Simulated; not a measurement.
A nudged elastic band was laid between two geometries of Cl₃FH₂HfS (8 atoms, charge 0, multiplicity 1).

All numbers below come from RKS B3LYP-D4/def2-SVP.

```json
{
  "movable images": "5",
  "climbing image": "yes",
  "spring": "5.0 eV/Å²",
  "optimiser": "quadratic models (default)",
  "start path": "through a guess of the saddle point",
  "force threshold": "0.05 eV/Å",
  "iteration limit": "60",
  "end points": "relaxed"
}
```

First end point:

```xyz
8
Properties=species:S:1:pos:R:3
Hf -0.007 -0.042 -0.107
F 0.199 -0.431 1.754
Cl 2.249 0.009 -0.774
Cl -0.690 2.169 -0.619
Cl -0.839 -1.818 -1.438
S -2.837 -0.121 0.778
H -2.810 -1.280 1.479
H -2.734 0.642 1.893
```

Last end point:

```xyz
8
Properties=species:S:1:pos:R:3
Hf -0.589 0.023 -0.294
F -0.538 1.048 1.860
Cl 1.427 -0.961 0.411
Cl -0.553 2.232 -1.090
Cl -1.004 -1.210 -2.241
S -2.655 -0.642 1.007
H -2.226 -1.918 1.184
H -1.331 0.556 2.128
```

Task: What changes between the two ends?

Result: Bonds broken: S6–H8. Bonds formed: F2–H8.

Task: Give the energies along the band, and the barrier.

Result: It converged. The highest image is number 5 of 0 to 6, 1.10 eV above the first end and 0.06 eV above the last; the last end lies 1.04 eV above the first. A vibrational analysis at the climbing image gives one clearly imaginary mode, 374i cm⁻¹: a first-order saddle point. The orbitals stay closed-shell, which can raise the energy where a bond breaks towards radicals; this wasn't checked here.

| image | path coordinate (Å) | energy (eV) | S6–H8 (Å) | F2–H8 (Å) |
| --- | --- | --- | --- | --- |
| 0 | 0.00 | 0.00 | 1.36 | 3.13 |
| 1 | 0.78 | 0.03 | 1.35 | 2.80 |
| 2 | 1.55 | 0.16 | 1.35 | 2.61 |
| 3 | 2.33 | 0.28 | 1.36 | 2.44 |
| 4 | 3.10 | 0.48 | 1.36 | 1.93 |
| 5 | 3.88 | 1.10 | 1.71 | 1.11 |
| 6 | 4.47 | 1.04 | 2.11 | 0.97 |

Task: What is the geometry of the highest image?

Result: 
```xyz
8
Properties=species:S:1:pos:R:3
Hf -0.501 0.121 -0.241
F -0.538 0.841 1.838
Cl 1.583 -0.864 0.202
Cl -0.436 2.294 -1.108
Cl -1.152 -1.162 -2.099
S -2.683 -0.574 1.083
H -2.238 -1.830 1.337
H -1.504 0.301 1.953
```

Task: What are the harmonic wavenumbers there?

Result: 374i, 32, 85, 103, 117, 121, 133, 282, 314, 366, 378, 388, 402, 506, 807, 1088, 1540, 2655 cm⁻¹.

The run took 4.6 min on 4 threads of Intel(R) Xeon(R) Platinum 8488C (Sapphire Rapids), with other jobs on the host, peak memory 0.41 GiB.
